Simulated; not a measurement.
Calculation: B3LYP-D3(BJ)/def2-TZVP run with an electronic-structure code. No frequencies were computed at this level; a stability line speaks of the orbitals, not of the geometry.

Input:
```yaml
crystal:
  periodic: [false, false, false]
  atoms:
    - { symbol: C, position_ang: [-1.148558, -0.175491, -0.01364] }
    - { symbol: O, position_ang: [0.091502, -0.565917, 0.355775] }
    - { symbol: C, position_ang: [1.169886, 0.248223, 0.110195] }
    - { symbol: H, position_ang: [-1.644647, 0.599475, 0.546946] }
    - { symbol: H, position_ang: [-1.689873, -0.827373, -0.673834] }
    - { symbol: H, position_ang: [2.100432, -0.194939, 0.408179] }
    - { symbol: H, position_ang: [1.121259, 0.916023, -0.73362] }
basis:
  gaussian: { orbitals: def2-tzvp }
hamiltonian:
  xc: b3lyp
  dispersion: d3bj
relax:
  max_steps: 150
magnetization:
  spin_polarized: true
  initial_magnetization: 2
```

Output:

```
Functional definition: B3LYP
687 factors; their error is unknown
mean field evaluation 1: about -4180.2576 eV, gradient 2.9e1 eV
mean field evaluation 2: about -4179.7498 eV, gradient 3.1e1 eV
mean field evaluation 4: about -4183.9958 eV, gradient 1.9e0 eV
mean field evaluation 8: about -4184.0108 eV, gradient 8.5e-2 eV
mean field evaluation 16: about -4184.0040 eV, gradient 3.6e-5 eV
mean field -4184.00396894 eV, -153.7593098387 hartree, gradient 1.4e-5 eV, S^2 2.007273; 0 other end points of the search recorded, 0 dependent functions left out
reference -4184.00419217 eV, -153.7593180425 hartree; 13, 11 occupied and 104, 106 virtual orbitals, 687 factors
relax step   1: F+E_penalty+E_count = -4184.14354771 eV  Δ(F+E_penalty+E_count) = +0.000e0 eV  max|allowed force component| = 4.212e-1 eV/Å  Δτ_max = 0.0000 Å  (29 SCF iters, accepted)
these checks for a lower state are left out or cut short: starts, cluster_reference, orbital_swaps, neighbouring_geometries, increment
687 factors; their error is unknown
mean field -4184.01739916 eV, -153.7598033904 hartree, gradient 2.6e-5 eV, S^2 2.007360; 0 other end points of the search recorded, 0 dependent functions left out
reference -4184.01762350 eV, -153.7598116345 hartree; 13, 11 occupied and 104, 106 virtual orbitals, 687 factors
relax step   2: F+E_penalty+E_count = -4184.15715986 eV  Δ(F+E_penalty+E_count) = -1.361e-2 eV  max|allowed force component| = 2.334e-1 eV/Å  Δτ_max = 0.0475 Å  (30 SCF iters, accepted)
these checks for a lower state are left out or cut short: starts, cluster_reference, orbital_swaps, neighbouring_geometries, increment
687 factors; their error is unknown
mean field evaluation 32: about -4184.0231 eV, gradient 7.0e-5 eV
mean field -4184.02309599 eV, -153.7600127448 hartree, gradient 7.0e-5 eV, S^2 2.007487; 0 other end points of the search recorded, 0 dependent functions left out
reference -4184.02332012 eV, -153.7600209817 hartree; 13, 11 occupied and 104, 106 virtual orbitals, 687 factors
relax step   3: F+E_penalty+E_count = -4184.16331472 eV  Δ(F+E_penalty+E_count) = -6.155e-3 eV  max|allowed force component| = 5.418e-1 eV/Å  Δτ_max = 0.1418 Å  (30 SCF iters, accepted)
these checks for a lower state are left out or cut short: starts, cluster_reference, orbital_swaps, neighbouring_geometries, increment
687 factors; their error is unknown
mean field -4184.04389351 eV, -153.7607770398 hartree, gradient 9.5e-6 eV, S^2 2.007494; 0 other end points of the search recorded, 0 dependent functions left out
reference -4184.04411332 eV, -153.7607851176 hartree; 13, 11 occupied and 104, 106 virtual orbitals, 687 factors
relax step   4: F+E_penalty+E_count = -4184.18526065 eV  Δ(F+E_penalty+E_count) = -2.195e-2 eV  max|allowed force component| = 2.329e-1 eV/Å  Δτ_max = 0.1242 Å  (32 SCF iters, accepted)
these checks for a lower state are left out or cut short: starts, cluster_reference, orbital_swaps, neighbouring_geometries, increment
687 factors; their error is unknown
mean field -4184.05565314 eV, -153.7612091981 hartree, gradient 1.1e-5 eV, S^2 2.007308; 0 other end points of the search recorded, 0 dependent functions left out
reference -4184.05587309 eV, -153.7612172810 hartree; 13, 11 occupied and 104, 106 virtual orbitals, 687 factors
relax step   5: F+E_penalty+E_count = -4184.19687128 eV  Δ(F+E_penalty+E_count) = -1.161e-2 eV  max|allowed force component| = 3.394e-1 eV/Å  Δτ_max = 0.1342 Å  (31 SCF iters, accepted)
these checks for a lower state are left out or cut short: starts, cluster_reference, orbital_swaps, neighbouring_geometries, increment
687 factors; their error is unknown
mean field -4184.06079721 eV, -153.7613982390 hartree, gradient 2.3e-5 eV, S^2 2.007310; 0 other end points of the search recorded, 0 dependent functions left out
reference -4184.06101775 eV, -153.7614063440 hartree; 13, 11 occupied and 104, 106 virtual orbitals, 687 factors
relax step   6: F+E_penalty+E_count = -4184.20230436 eV  Δ(F+E_penalty+E_count) = -5.433e-3 eV  max|allowed force component| = 1.203e-1 eV/Å  Δτ_max = 0.0398 Å  (30 SCF iters, accepted)
these checks for a lower state are left out or cut short: starts, cluster_reference, orbital_swaps, neighbouring_geometries, increment
687 factors; their error is unknown
mean field -4184.06232705 eV, -153.7614544599 hartree, gradient 1.3e-5 eV, S^2 2.007293; 0 other end points of the search recorded, 0 dependent functions left out
reference -4184.06254796 eV, -153.7614625779 hartree; 13, 11 occupied and 104, 106 virtual orbitals, 687 factors
relax step   7: F+E_penalty+E_count = -4184.20372814 eV  Δ(F+E_penalty+E_count) = -1.424e-3 eV  max|allowed force component| = 9.048e-2 eV/Å  Δτ_max = 0.0366 Å  (31 SCF iters, accepted)
these checks for a lower state are left out or cut short: starts, cluster_reference, orbital_swaps, neighbouring_geometries, increment
687 factors; their error is unknown
mean field evaluation 64: about -4184.0626 eV, gradient 1.9e-4 eV
mean field -4184.06256616 eV, -153.7614632469 hartree, gradient 2.0e-5 eV, S^2 2.007254; 0 other end points of the search recorded, 0 dependent functions left out
reference -4184.06278716 eV, -153.7614713685 hartree; 13, 11 occupied and 104, 106 virtual orbitals, 687 factors
relax step   8: F+E_penalty+E_count = -4184.20399626 eV  Δ(F+E_penalty+E_count) = -2.681e-4 eV  max|allowed force component| = 1.740e-2 eV/Å  Δτ_max = 0.0165 Å  (31 SCF iters, accepted)
these checks for a lower state are left out or cut short: starts, cluster_reference, orbital_swaps, neighbouring_geometries, increment
687 factors; their error is unknown
mean field -4184.06263817 eV, -153.7614658934 hartree, gradient 2.0e-5 eV, S^2 2.007295; 0 other end points of the search recorded, 0 dependent functions left out
reference -4184.06285928 eV, -153.7614740188 hartree; 13, 11 occupied and 104, 106 virtual orbitals, 687 factors
relax step   9: F+E_penalty+E_count = -4184.20402888 eV  Δ(F+E_penalty+E_count) = -3.262e-5 eV  max|allowed force component| = 8.531e-3 eV/Å  Δτ_max = 0.0051 Å  (32 SCF iters, accepted)
687 factors; their error is unknown
mean field evaluation 96: about -4184.0626 eV, gradient 4.9e-5 eV
mean field -4184.06263817 eV, -153.7614658934 hartree, gradient 2.0e-5 eV, S^2 2.007295; 1 other end points of the search recorded, 0 dependent functions left out
reference -4184.06285928 eV, -153.7614740188 hartree; 13, 11 occupied and 104, 106 virtual orbitals, 687 factors
Total energy: -4184.20424998 eV, -153.7666700313 hartree
Atom 0 at    -1.128487    -0.211378    -0.156689 Å, force    -0.004585    -0.002930    -0.008531 eV/Å
Atom 1 at     0.128455    -0.712089     0.068557 Å, force    -0.000441     0.002219    -0.000288 eV/Å
Atom 2 at     1.126582     0.224704     0.155992 Å, force     0.004142     0.002496     0.007474 eV/Å
Atom 3 at    -1.369229     0.751616     0.278166 Å, force     0.004965     0.000926     0.003996 eV/Å
Atom 4 at    -1.872430    -0.976188    -0.316644 Å, force     0.004815     0.000533     0.002588 eV/Å
Atom 5 at     2.084856    -0.193275     0.422653 Å, force    -0.006585    -0.000813    -0.002695 eV/Å
Atom 6 at     1.030254     1.116610    -0.452035 Å, force    -0.002311    -0.002432    -0.002544 eV/Å
Dipole moment:    -0.022856     0.124498    -0.012341 e Å
```

Cost: roughly 26 core-seconds.
